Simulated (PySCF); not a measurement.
trans-Ti(SMe2)2F4, C4H12F4S2Ti (singlet state).
Bonds: Ti1–S2, Ti1–S11, Ti1–F20, Ti1–F21, Ti1–F22, Ti1–F23, S2–C3, S2–C4, S11–C12, S11–C13. Hydrogens: H5, H6, H7 on C3; H8, H9, H10 on C4; H14, H15, H16 on C12; H17, H18, H19 on C13.

Computed by this run: PBE0-D3(BJ)/def2-SVP geometry optimisation, gas phase (PySCF 2.14.0); density fitting, grid level 1; the optimiser is geomeTRIC in internal coordinates, started from a GFN2-xTB structure with every atom displaced at random (about 0.03 Å).

Geometry at step 5:
```
atom  x, y, z in Å
Ti1     0.0359   -0.0526    0.0244
S2     -0.0981   -0.0318    2.5976
C3     -1.3286   -1.3405    2.7767
C4     -1.1306    1.4412    2.7569
H5     -2.1106   -1.2017    2.0189
H6     -1.7374   -1.3241    3.7959
H7     -0.8052   -2.2881    2.5892
H8     -1.9211    1.4058    1.9935
H9     -1.5461    1.4918    3.7771
H10    -0.4830    2.3051    2.5663
S11     0.0714   -0.0258   -2.5464
C12     1.1942   -1.4168   -2.7895
C13     1.1981    1.3687   -2.7595
H14     2.0198   -1.3405   -2.0700
H15     1.5566   -1.4282   -3.8265
H16     0.6139   -2.3229   -2.5791
H17     2.0231    1.2752   -2.0355
H18     1.5654    1.3972   -3.7935
H19     0.6224    2.2740   -2.5342
F20     1.8340   -0.0825   -0.0527
F21    -1.7730   -0.0154    0.0567
F22     0.0399    1.7475    0.0191
F23     0.0164   -1.8460   -0.0071
```

Task: Give the atomic forces at this geometry.

Result: 
```json
{"atom": "Ti1", "Fx (eV/Å)": "-0.177", "Fy (eV/Å)": "0.055", "Fz (eV/Å)": "-0.066"}
{"atom": "S2", "Fx (eV/Å)": "0.012", "Fy (eV/Å)": "0.015", "Fz (eV/Å)": "-0.006"}
{"atom": "C3", "Fx (eV/Å)": "0.031", "Fy (eV/Å)": "-0.036", "Fz (eV/Å)": "0.004"}
{"atom": "C4", "Fx (eV/Å)": "-0.121", "Fy (eV/Å)": "-0.028", "Fz (eV/Å)": "0.118"}
{"atom": "H5", "Fx (eV/Å)": "-0.016", "Fy (eV/Å)": "0.012", "Fz (eV/Å)": "-0.019"}
{"atom": "H6", "Fx (eV/Å)": "0.001", "Fy (eV/Å)": "-0.015", "Fz (eV/Å)": "0.008"}
{"atom": "H7", "Fx (eV/Å)": "-0.019", "Fy (eV/Å)": "0.037", "Fz (eV/Å)": "0.004"}
{"atom": "H8", "Fx (eV/Å)": "0.020", "Fy (eV/Å)": "-0.003", "Fz (eV/Å)": "0.035"}
{"atom": "H9", "Fx (eV/Å)": "0.051", "Fy (eV/Å)": "-0.004", "Fz (eV/Å)": "-0.131"}
{"atom": "H10", "Fx (eV/Å)": "0.026", "Fy (eV/Å)": "0.000", "Fz (eV/Å)": "-0.017"}
{"atom": "S11", "Fx (eV/Å)": "0.038", "Fy (eV/Å)": "0.028", "Fz (eV/Å)": "-0.045"}
{"atom": "C12", "Fx (eV/Å)": "0.014", "Fy (eV/Å)": "0.000", "Fz (eV/Å)": "-0.020"}
{"atom": "C13", "Fx (eV/Å)": "0.098", "Fy (eV/Å)": "-0.029", "Fz (eV/Å)": "0.103"}
{"atom": "H14", "Fx (eV/Å)": "0.019", "Fy (eV/Å)": "0.006", "Fz (eV/Å)": "0.015"}
{"atom": "H15", "Fx (eV/Å)": "-0.012", "Fy (eV/Å)": "0.006", "Fz (eV/Å)": "-0.002"}
{"atom": "H16", "Fx (eV/Å)": "-0.012", "Fy (eV/Å)": "-0.028", "Fz (eV/Å)": "0.017"}
{"atom": "H17", "Fx (eV/Å)": "-0.071", "Fy (eV/Å)": "0.006", "Fz (eV/Å)": "-0.075"}
{"atom": "H18", "Fx (eV/Å)": "-0.001", "Fy (eV/Å)": "-0.007", "Fz (eV/Å)": "-0.029"}
{"atom": "H19", "Fx (eV/Å)": "-0.023", "Fy (eV/Å)": "0.016", "Fz (eV/Å)": "0.019"}
{"atom": "F20", "Fx (eV/Å)": "0.007", "Fy (eV/Å)": "0.088", "Fz (eV/Å)": "-0.007"}
{"atom": "F21", "Fx (eV/Å)": "0.102", "Fy (eV/Å)": "-0.073", "Fz (eV/Å)": "0.037"}
{"atom": "F22", "Fx (eV/Å)": "0.095", "Fy (eV/Å)": "-0.037", "Fz (eV/Å)": "0.006"}
{"atom": "F23", "Fx (eV/Å)": "-0.062", "Fy (eV/Å)": "-0.007", "Fz (eV/Å)": "0.052"}
```

The largest, 0.20 eV/Å, acts on Ti1; the rms over all components is 0.051 eV/Å. The forces sum to zero within rounding, as they must for an isolated molecule in no field.

Task: Give the force on Ti1 in Eh/bohr and in nN.

Result: 0.196 eV/Å ÷ 51.422 = 0.00382 Eh/bohr, and 0.196 eV/Å × 1.602 = 0.31 nN.

Task: How far is this geometry from the end of the optimisation?

Result: 0.011 eV above it, and 0.068 Å rms away after alignment. The bonds farthest from their final lengths, with half the difference of the two atoms' forces along the bond (positive lengthens):

```csv
bond,now (Å),final (Å),force along bond (eV/Å)
Ti1–F21,1.810,1.801,-0.14
Ti1–S11,2.571,2.579,-0.01
C4–H9,1.103,1.099,-0.15
Ti1–F23,1.794,1.797,+0.03
Ti1–F22,1.800,1.797,-0.05
C13–H17,1.102,1.098,-0.12
```

The angle farthest from its final value is S2–Ti1–F23, 91.4° against 88.8°.

What follows is the cost of the whole optimisation. On 2 threads of an Intel Xeon Platinum 8259CL at 2.50 GHz (shared host), this took 11 min wall, 23 min CPU and 1.6 GiB of memory at its peak.
